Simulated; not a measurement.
Values are calculated unless marked as measured or tabulated.
Task: Ionisation of Bk, [Rn] 5f9 7s2, to Bk+, [Rn] 5f9 7s1, under several functionals. Dirac Kohn-Sham, spin-unpolarised, spherical densities, finite nucleus; open shells fill j = l - 1/2 first; a radial shooting solver on a logarithmic mesh with Libxc functionals. Known Delta-SCF values: LDA (Slater exchange, Perdew-Wang correlation) 6.774 eV. What does exchange-only PBE give, and what is its highest occupied eigenvalue?

Result: 5.960 eV by Delta-SCF; the 5f7/2 eigenvalue is -1.638 eV. NIST: 6.198 eV (measured).

Beside tabulated values, note that spin-unpolarised runs miss the spin-polarisation part of the exchange energy of open shells.

Cost: 14 timed runs behind this took 0.26 to 0.28 s of wall time each (median 0.27 s), on one thread (processor not recorded).
